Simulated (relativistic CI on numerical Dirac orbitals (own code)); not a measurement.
Fl5+: q coefficients and field-shift factors

Calculated at this level of theory: Dirac-Coulomb-Breit CI, KLI orbitals optimised for each configuration, valence Slater integrals scaled by 0.85, P86 correlation energy added to each configuration, derivatives by finite differences, QED left out (own radial code, finite nucleus).

Configuration list (outside the closed core [Rn] 5f14): 6d⁷7s², 6d⁸7s, 6d⁹, 6d⁸7p, 6d⁷7s7p, 6d⁷7p², 6d⁸6f, 6d⁸7d. Levels of other configurations are missing.

With x = (α/α₀)² − 1 an excitation energy changes as ω = ω₀ + qx; K = 2q/ω₀ is the relative enhancement. Terms are leading LS components, so labels can repeat. The field-shift factor is F = δν/δ⟨r²⟩ for the transition from the lowest level.

Lowest level 6d⁹ ²D5/2.

| Level | ω₀ (cm⁻¹) | q (cm⁻¹) | K | F (GHz/fm²) |
| --- | --- | --- | --- | --- |
| 6d⁹ ²D3/2 | 32107.8 | -32160 | -2 | 466 |
| 6d⁸7s ⁴F9/2 | 33156.9 | -261600 | -15.8 | 2050 |
| 6d⁸7s ⁴F7/2 | 43985.7 | -251700 | -11.4 | 1990 |
| 6d⁸7s ⁴P5/2 | 44896.9 | -252500 | -11.2 | 1970 |
| 6d⁸7s ²D3/2 | 50270.1 | -205000 | -8.16 | 1660 |
| 6d⁸7s ⁴P1/2 | 61373.8 | -256900 | -8.37 | 2040 |
| 6d⁸7s ⁴F5/2 | 70448.1 | -234200 | -6.65 | 2110 |
| 6d⁸7s ⁴F7/2 | 71690.4 | -232400 | -6.48 | 2060 |
| 6d⁸7s ⁴P3/2 | 77159.2 | -236500 | -6.13 | 2130 |
| 6d⁸7s ²P3/2 | 80123.3 | -305100 | -7.62 | 2600 |
| 6d⁸7s ²F5/2 | 80571.1 | -243400 | -6.04 | 2150 |
| 6d⁸7s ²G9/2 | 81164.1 | -372300 | -9.17 | 3030 |
| 6d⁸7s ²P1/2 | 86842.3 | -255700 | -5.89 | 2260 |

At this charge configurations can still be misplaced by up to about 7 % of their energy. Levels and lines within the n = 5 or 6 shells can be off by up to 10 % or somewhat more, and those that change n by about 2 %, since core polarisation is missing.
